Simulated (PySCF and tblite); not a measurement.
5 regioisomers of C8H11FO:

| isomer | SMILES |
| --- | --- |
| A | [O:1]=[C:2]1[CH2:3][C@H:4]2[CH2:5][CH2:6][C@:7]1([CH2:8][F:9])[CH2:10]2 |
| B | [O:1]=[C:2]1[CH2:3][C@H:4]2[CH2:5][C@@H:6]1[CH2:7][C@@H:8]2[CH2:9][F:10] |
| C | [O:1]=[C:2]1[CH2:3][C@@:4]2([CH2:5][F:6])[CH2:7][CH2:8][C@@H:9]1[CH2:10]2 |
| D | [O:1]=[C:2]1[CH2:3][C@@H:4]2[CH2:5][CH2:6][C@H:7]1[C@@H:8]2[CH2:9][F:10] |
| E | [O:1]=[C:2]1[C@H:3]2[CH2:4][CH2:5][C@H:6]([CH2:7]2)[C@@H:8]1[CH2:9][F:10] |

Computed spectrum of one of them (conformer average at 298.15 K; GFN1-xTB geometries, energies r2SCAN/6-31+G* (IEF-PCM, chloroform) (D3(BJ) added where defined), GIAO shieldings OLYP/pcSseg-1 (IEF-PCM, chloroform); references on GFN2-xTB geometries), in ppm: ¹H (against TMS): 5.15 (1H), 5.07 (1H), 2.68 (1H), 2.46 (1H), 2.31 (1H), 2.19 (1H), 2.09 (1H), 1.96 (1H), 1.68 (1H), 1.66 (1H), 1.34 (1H). ¹³C (against TMS): 215.5 (1C), 87.2 (1C), 63.1 (1C), 50.2 (1C), 43.3 (1C), 40.9 (1C), 34.0 (1C), 30.7 (1C). Of the H, only those on carbon are given.

Which isomer is it?

A. Signals are matched in order of shift, without assignment. After a straight-line scaling (slope 0.85 to 1.15) of computed carbon shifts, the largest errors are A 0.9 ppm (at 87.2), B 9.0 ppm (at 63.1), C 7.8 ppm (at 63.1), D 7.4 ppm (at 63.1), E 3.9 ppm (at 50.2). Assigned: ¹H (against TMS): 5.15 (H8a, 1H), 5.07 (H8b, 1H), 2.68 (H4, 1H), 2.46 (H3a, 1H), 2.31 (H6a, 1H), 2.19 (H5a, 1H), 2.09 (H3b, 1H), 1.96 (H10a, 1H), 1.68 (H5b, 1H), 1.66 (H10b, 1H), 1.34 (H6b, 1H). ¹³C (against TMS): 215.5 (C2), 87.2 (C8), 63.1 (C7), 50.2 (C3), 43.3 (C10), 40.9 (C4), 34.0 (C5), 30.7 (C6). For comparison, at another level (GFN2-xTB geometries, energies PBE0/def2-SVP (IEF-PCM, cyclohexane) (D3(BJ) added where defined), GIAO shieldings B97-2/pcSseg-1 (IEF-PCM, cyclohexane)) the isomers give: A: ¹H (against TMS): 5.08 (H8a, 1H), 4.95 (H8b, 1H), 2.49 (H4, 1H), 2.33 (H3a, 1H), 2.04 (H6a, 1H), 2.03 (H3b, 1H), 2.02 (H5a, 1H), 1.75 (H10a, 1H), 1.55 (H10b, 1H), 1.53 (H5b, 1H), 1.23 (H6b, 1H). ¹³C (against TMS): 219.3 (C2), 85.5 (C8), 61.1 (C7), 48.5 (C3), 41.3 (C10), 37.8 (C4), 31.8 (C5), 28.5 (C6). B: ¹H (against TMS): 4.65 (H9a, 1H), 4.57 (H9b, 1H), 2.51 (H4, 1H), 2.29 (H6, 1H), 2.28 (H3a, 1H), 2.02 (H8, 1H), 1.90 (H3b, 1H), 1.63 (H7a, 1H), 1.53 (H5a, 1H), 1.51 (H5b, 1H), 1.26 (H7b, 1H). ¹³C (against TMS): 219.4 (C2), 88.5 (C9), 52.8 (C6), 47.5 (C3), 44.8 (C8), 39.8 (C4), 35.6 (C5), 29.5 (C7). C: ¹H (against TMS): 4.91 (H5a, 1H), 4.84 (H5b, 1H), 2.43 (H9, 1H), 2.25 (H3a, 1H), 2.04 (H8a, 1H), 1.78 (H7a, 1H), 1.70 (H3b, 1H), 1.66 (H10a, 1H), 1.61 (H8b, 1H), 1.55 (H10b, 1H), 1.26 (H7b, 1H). ¹³C (against TMS): 218.3 (C2), 88.0 (C5), 54.1 (C9), 50.3 (C4), 47.5 (C3), 40.4 (C10), 31.1 (C7), 28.4 (C8). D: ¹H (against TMS): 4.86 (H9a, 1H), 4.58 (H9b, 1H), 2.55 (H4, 1H), 2.42 (H3a, 1H), 2.18 (H8, 1H), 2.09 (H6a, 1H), 2.06 (H7, 1H), 2.01 (H5a, 1H), 1.82 (H3b, 1H), 1.53 (H5b, 1H), 1.52 (H6b, 1H). ¹³C (against TMS): 218.9 (C2), 85.3 (C9), 53.5 (C7), 52.1 (C8), 42.0 (C3), 38.8 (C4), 32.1 (C5), 27.5 (C6). E: ¹H (against TMS): 5.04 (H9a, 1H), 4.87 (H9b, 1H), 2.57 (H6, 1H), 2.37 (H3, 1H), 2.05 (H7a, 1H), 1.99 (H4a, 1H), 1.96 (H5a, 1H), 1.78 (H8, 1H), 1.53 (H4b, 1H), 1.49 (H5b, 1H), 1.46 (H7b, 1H). ¹³C (against TMS): 219.9 (C2), 86.5 (C9), 57.9 (C8), 52.1 (C3), 41.5 (C6), 37.1 (C7), 31.8 (C5), 27.3 (C4).

The conformer set may be incomplete (the search or the number kept was capped). Shifts are unscaled: against experiment ¹³C can be off by 15 ppm or more and ¹H by 0.8 ppm. The cap on conformers cut off some of the population, so the set may be incomplete.

Run time: the run behind this (21 atoms in its input) needed 12 min of wall time on one thread of AMD EPYC 7B13, with a peak memory of 1.3 GiB. The host was shared with other jobs, which can slow a run.
